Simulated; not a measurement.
The numbers below are computed, except where a source is named.
A nucleus of charge 86.8 with 85 electrons, 85 electrons, occupied as [Hg] 6p5. Code: a radial shooting solver on a logarithmic mesh with Libxc functionals. Model: scalar-relativistic Kohn-Sham, PBE, spin-polarised, spherical densities, finite nucleus; open shells are filled with parallel spins first (spin-orbit coupling, left out, can overturn this in heavy ions); Fermi nuclear charge, rms radius 5.6951 fm.

Radial electron density D(r) = 4 pi r^2 rho(r):

| r (bohr) | D(r) (e/bohr) | spin D(r) |
|---|---|---|
| 0.001413 | 26.01 | -0.0000365 |
| 0.001645 | 31.60 | -0.0000411 |
| 0.0019 | 37.77 | -0.0000442 |
| 0.002212 | 45.23 | -0.0000447 |
| 0.002575 | 53.68 | -0.0000394 |
| 0.002973 | 62.53 | -0.0000253 |
| 0.003462 | 72.59 | 0.00000595 |
| 0.00403 | 83.11 | 0.0000642 |
| 0.004654 | 93.08 | 0.000159 |
| 0.005418 | 103.0 | 0.000322 |
| 0.006307 | 111.7 | 0.000584 |
| 0.007284 | 118.1 | 0.000964 |
| 0.00848 | 122.2 | 0.00156 |
| 0.009872 | 123.2 | 0.00244 |
| 0.0114 | 121.3 | 0.00360 |
| 0.01327 | 117.1 | 0.00525 |
| 0.01545 | 112.2 | 0.00739 |
| 0.01784 | 109.1 | 0.00982 |
| 0.02077 | 109.8 | 0.0126 |
| 0.02418 | 116.3 | 0.0153 |
| 0.02793 | 128.1 | 0.0171 |
| 0.03252 | 144.1 | 0.0174 |
| 0.03785 | 159.1 | 0.0152 |
| 0.04372 | 167.0 | 0.0107 |
| 0.05089 | 165.0 | 0.00447 |
| 0.05925 | 153.4 | -0.000836 |
| 0.06842 | 139.8 | -0.00161 |
| 0.07966 | 131.9 | 0.00470 |
| 0.09273 | 136.6 | 0.0172 |
| 0.1071 | 149.3 | 0.0285 |
| 0.1247 | 158.9 | 0.0308 |
| 0.1451 | 152.2 | 0.0191 |
| 0.1676 | 130.2 | 0.00326 |
| 0.1951 | 104.4 | 0.000321 |
| 0.2272 | 93.31 | 0.0223 |
| 0.2624 | 99.54 | 0.0519 |
| 0.3054 | 109.9 | 0.0597 |
| 0.3556 | 106.6 | 0.0302 |
| 0.4106 | 87.42 | -0.000386 |
| 0.478 | 61.50 | 0.0164 |
| 0.5565 | 42.85 | 0.0888 |
| 0.6427 | 35.05 | 0.148 |
| 0.7482 | 31.81 | 0.128 |
| 0.8711 | 27.59 | 0.0353 |
| 1.006 | 21.48 | -0.0201 |
| 1.171 | 14.94 | 0.0582 |
| 1.363 | 10.28 | 0.275 |
| 1.575 | 7.690 | 0.506 |
| 1.833 | 5.936 | 0.648 |
| 2.134 | 4.379 | 0.619 |
| 2.464 | 2.921 | 0.469 |
| 2.869 | 1.609 | 0.275 |
| 3.34 | 0.7275 | 0.126 |
| 3.857 | 0.2807 | 0.0478 |
| 4.49 | 0.08062 | 0.0132 |
| 5.228 | 0.01721 | 0.00262 |
| 6.037 | 0.002902 | 0.000399 |
| 7.028 | 0.0003027 | 0.0000354 |

D(r) has 4 maxima, at r = 0.00956, 0.0459, 0.128, 0.320 bohr, and minima at 0.0189, 0.0816, 0.229 bohr, inside which lie 1.85, 10.94, 30.10 electrons.

Timing: the calculation behind this took 0.3 s of wall time on one thread (processor not recorded).
